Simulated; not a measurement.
Neutral nickel, 28 electrons, occupied as [Ne] 3s2 3p5 3d9 4s2 (not the ground configuration). Method: scalar-relativistic Kohn-Sham, SOGGA, spin-polarised, spherical densities, finite nucleus; open shells are filled with parallel spins first; Fermi nuclear charge, rms radius 3.7757 fm; computed with a radial shooting solver on a logarithmic mesh with Libxc functionals.

Radial electron density D(r) = 4 pi r^2 rho(r):

r (bohr),D(r) (e/bohr),spin D(r)
0.001792,0.6252,0.00000468
0.00207,0.8160,0.00000646
0.00239,1.063,0.00000903
0.00276,1.380,0.0000128
0.003188,1.786,0.0000184
0.003682,2.303,0.0000269
0.004252,2.957,0.0000401
0.00491,3.777,0.0000608
0.005671,4.799,0.0000939
0.006549,6.057,0.000147
0.007564,7.586,0.000234
0.008735,9.419,0.000376
0.01009,11.58,0.000609
0.01165,14.07,0.000992
0.01346,16.86,0.00162
0.01554,19.91,0.00264
0.01809,23.27,0.00441
0.02089,26.43,0.00712
0.02413,29.33,0.0114
0.02786,31.72,0.0181
0.03218,33.33,0.0282
0.03716,33.96,0.0433
0.04292,33.51,0.0652
0.04957,32.11,0.0958
0.05725,30.09,0.137
0.06611,28.06,0.189
0.07635,26.74,0.252
0.08818,26.76,0.321
0.1018,28.44,0.387
0.1176,31.49,0.438
0.1358,35.02,0.459
0.1569,37.67,0.442
0.1812,38.13,0.390
0.2092,35.69,0.331
0.2416,30.72,0.316
0.279,24.65,0.414
0.3223,19.43,0.683
0.3722,16.61,1.14
0.4298,16.52,1.71
0.4964,18.16,2.26
0.5733,19.78,2.63
0.6621,19.90,2.69
0.7646,18.04,2.44
0.883,14.71,1.97
1.02,10.92,1.42
1.178,7.546,0.915
1.36,5.030,0.535
1.571,3.382,0.284
1.829,2.334,0.128
2.112,1.725,0.0490
2.439,1.294,0.00896
2.817,0.9435,-0.00874
3.253,0.6430,-0.0139
3.757,0.3979,-0.0126
4.339,0.2195,-0.00882
5.011,0.1067,-0.00519
5.787,0.04487,-0.00262
6.683,0.01581,-0.00110
7.718,0.004532,-0.000373
8.914,0.001032,-0.0000992
10.29,0.0001818,-0.0000203

D(r) has 3 maxima, at r = 0.0375, 0.173, 0.621 bohr, and minima at 0.0821, 0.400 bohr, inside which lie 2.11, 10.86 electrons.

Cost: the run behind this took 0.16 s of wall time on one thread (processor not recorded).
